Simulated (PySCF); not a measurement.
**Telling isomers of C₉H₈ apart by NMR**

Theoretical values (PySCF): geometry from GFN2-xTB, shielding tensors at PBE0/pcSseg-1 (GIAO). Relativity neglected, no solvent model, one conformer, averaged over atoms made equivalent by symmetry, fast rotation or ring inversion.

Referencing at the same level of theory: 1H (31.72 ppm) and 13C (186.93 ppm) vs TMS. Where no couplings were computed, multiplicities follow the n + 1 count of equivalent neighbours, and m marks all less simple cases (inequivalent or close neighbours, rings, F or P nearby). Shifts are as computed. Against solution values, carbons near 30 ppm lie about +3 ppm off and those near 130 ppm about +5 ppm. Of 1211 compounds with measured shifts, 218 miss one by over three times the rms of a fit or turn the order of signals round; such compounds aren't used in these exercises.

(1) Tabulate the signals of `C1=Cc2ccccc2C1`, `C#C/C(C)=C\C#CC=C`, `CC#Cc1ccccc1` and their relative energies.

(2) What is the quickest way to tell C1=Cc2ccccc2C1 from C#C/C(C)=C\C#CC=C?

(3) What is the quickest way to tell C#C/C(C)=C\C#CC=C from CC#Cc1ccccc1?

(4) What is the quickest way to tell C1=Cc2ccccc2C1 from CC#Cc1ccccc1?

## Answers

(1) 
| SMILES | carbon types | δC | δH | E rel. (kcal/mol) |
| --- | --- | --- | --- | --- |
| C1=Cc2ccccc2C1 | 2×C 6×CH 1×CH2 | 150.3, 149.9, 141.9, 140.2, 131.7, 129.9, 129.2, 126.3, 42.9 | 7.77 (d, 1H), 7.74 (m, 1H), 7.58 (m, 1H), 7.47 (m, 1H), 7.18 (d, 1H), 6.77 (m, 1H), 3.54 (m, 2H) | 0.0 |
| C#C/C(C)=C\C#CC=C | 4×C 3×CH 1×CH2 1×CH3 | 138.1, 136.1, 125.7, 125.1, 106.4, 99.5, 97.7, 87.6, 26.8 | 6.36 (m, 1H), 6.23 (s, 1H), 6.05 (m, 1H), 5.85 (m, 1H), 3.29 (s, 1H), 2.08 (s, 3H) | 105.1 |
| CC#Cc1ccccc1 | 3×C 5×CH 1×CH3 | 138.6, 133.6, 132.6, 129.0, 96.0, 87.5, 5.8 | 7.74 (d, 2H), 7.57 (m, 2H), 7.51 (m, 1H), 2.28 (s, 3H) | 31.5 |

Energies are electronic energies at PBE0/pcSseg-1 on these geometries, without zero-point or thermal terms, each for the one conformer computed, which needn't be the lowest.

(2) Both give the same number of carbon signals, but DEPT or the intensities differ. The first has an sp3 CH2 on an aromatic ring at 42.9 ppm, the second a terminal =CH2 carbon at 136.1 ppm. Their most deshielded carbons lie at 150.3 and 138.1 ppm. In the proton spectra the most deshielded non-exchanging signals are 7.77 (d, 1H) and 6.36 (m, 1H).

(3) Count the carbon signals: 9 against 7. The first has a terminal =CH2 carbon at 136.1 ppm, the second a propargylic methyl carbon (CH3) at 5.8 ppm. Their most deshielded carbons lie at 138.1 and 138.6 ppm. In the proton spectra the most deshielded non-exchanging signals are 6.36 (m, 1H) and 7.74 (d, 2H).

(4) Count the carbon signals: 9 against 7. The first has an sp3 CH2 on an aromatic ring at 42.9 ppm, the second an alkyne carbon (C) at 87.5 ppm. Their most deshielded carbons lie at 150.3 and 138.6 ppm.

Timing: 3 timed runs behind this (PBE0/pcSseg-1 NMR shielding; inputs of 17 atoms) needed 22 to 97 s of wall time each, on one thread of Intel Xeon at 2.5 GHz (where recorded). Some hosts were shared with other jobs.
